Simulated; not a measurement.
Pu65+, configuration [Ar] 3d10 4s1.

All-electron calculation, scalar-relativistic Kohn-Sham, BLYP, spin-polarised, spherical densities, finite nucleus; open shells are filled with parallel spins first (spin-orbit coupling, left out, can overturn this in heavy ions); Fermi nuclear charge, rms radius 5.8948 fm. Program: a radial shooting solver on a logarithmic mesh with Libxc functionals.

Energy parts (eV):
| part | energy |
|---|---|
| total | -701335.49 |
| kinetic | 847609.64 |
| electron-nucleus | -1644652.30 |
| Hartree | 104681.55 |
| exchange-correlation | -8974.38 |

Orbitals (lengths in bohr, moments of r in powers of bohr; <r^-3> diverges for s and p1/2; r(90%) holds 90 % of the orbital's charge):
1s up: occ. 1; eigenvalue (eV) -126394.9; r(90%) 0.0245
1s down: occ. 1; eigenvalue (eV) -126392.9; r(90%) 0.0245
2s up: occ. 1; eigenvalue (eV) -27159.10; r(90%) 0.0865
2s down: occ. 1; eigenvalue (eV) -27157.85; r(90%) 0.0865
2p up: occ. 3; eigenvalue (eV) -23137.05; r(90%) 0.0848; <r^-3> 52390
2p down: occ. 3; eigenvalue (eV) -23135.86; r(90%) 0.0848; <r^-3> 52390
3s up: occ. 1; eigenvalue (eV) -9755.126; r(90%) 0.206
3s down: occ. 1; eigenvalue (eV) -9753.064; r(90%) 0.206
3p up: occ. 3; eigenvalue (eV) -8628.190; r(90%) 0.215; <r^-3> 13480
3p down: occ. 3; eigenvalue (eV) -8625.935; r(90%) 0.215; <r^-3> 13480
3d up: occ. 5; eigenvalue (eV) -7727.863; r(90%) 0.200; <r^-3> 1481
3d down: occ. 5; eigenvalue (eV) -7725.893; r(90%) 0.200; <r^-3> 1482
4s up: occ. 1; eigenvalue (eV) -4883.409; r(90%) 0.389
4s down: occ. 0; eigenvalue (eV) -4873.470; r(90%) 0.390
4p up: occ. 0; eigenvalue (eV) -4454.671; r(90%) 0.409; <r^-3> 4935
4p down: occ. 0; eigenvalue (eV) -4445.547; r(90%) 0.410; <r^-3> 4918
5s up: occ. 0; eigenvalue (eV) -2927.906; r(90%) 0.632

The highest occupied level is 4s up at -4883.4 eV. Summed over all electrons, <r^2> = 0.4992 bohr^2, which gives a Langevin (diamagnetic) susceptibility term of -0.395 x 10^-6 cm^3/mol. The electron density at the nucleus is 8.003e+06 e/bohr^3 (large components only). The spin density at the nucleus is 44837 e/bohr^3 (1s 122, 2s 36, 3s -28, 4s 44707).

Time and hardware: the run behind this took 0.17 s on one thread (processor not recorded).
